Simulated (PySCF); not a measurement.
CH5FO2SSi. Atoms are numbered in the order given.

```xyz
11

C     -2.3498    -0.2873    -0.1576
S     -1.0182     0.7913    -0.8389
Si     0.6340    -0.0830     0.1500
O      0.9685    -1.5659    -0.4723
O      1.9716     0.8698     0.0358
F      0.2500    -0.2699     1.7223
H     -2.3525    -0.2526     0.9395
H     -2.2208    -1.3217    -0.5029
H     -3.2990     0.1087    -0.5412
H      1.6891    -2.0625    -0.0646
H      1.9261     1.7500     0.4279
```

Coordinates come from a B3LYP-D3(BJ)/def2-SVP optimisation. One conformer was computed; it need not be the lowest.

Computed with PBE/def2-TZVP (PySCF).

ESP charges are fitted to the potential on shells at 1.4 to 2.0 van der Waals radii. Atomic charges (e):

```
atom    IAO  ESP fit  meta-Löwdin  Mulliken
----  -----  -------  -----------  --------
C1    -0.50    -0.49            …     -0.34
S2    -0.18    -0.16        -0.18     -0.20
Si3    1.50     0.63            …      0.66
O4    -0.77    -0.58        -0.72     -0.46
O5    -0.78    -0.56        -0.73     -0.46
F6    -0.53    -0.27        -0.49     -0.28
H7     0.17     0.17            …      0.15
H8     0.17     0.19            …      0.15
H9     0.17     0.21            …      0.14
H10    0.38     0.44         0.36      0.32
H11    0.38     0.40         0.36      0.32
```

**Question.** Fill in the missing entries. (An estimate is asked for; the answer gives what the named calculation found.)

**Answer.** 
- C1, meta-Löwdin: -0.39
- Si3, meta-Löwdin: 1.38
- H7, meta-Löwdin: 0.14
- H8, meta-Löwdin: 0.14
- H9, meta-Löwdin: 0.14

**Question.** Give the Mayer and Wiberg (Löwdin basis) orders of the bonds. (Estimate from the structure and the level; the computed values follow.)

**Answer.** 
```tsv
bond	Mayer	Wiberg
C1–S2	1.02	1.43
S2–Si3	1.21	1.54
Si3–O4	1.28	1.71
Si3–O5	1.25	1.71
Si3–F6	1.11	1.67
C1–H7	0.95	0.94
C1–H8	0.95	0.94
C1–H9	0.95	0.93
O4–H10	0.87	1.01
O5–H11	0.87	1.01
```
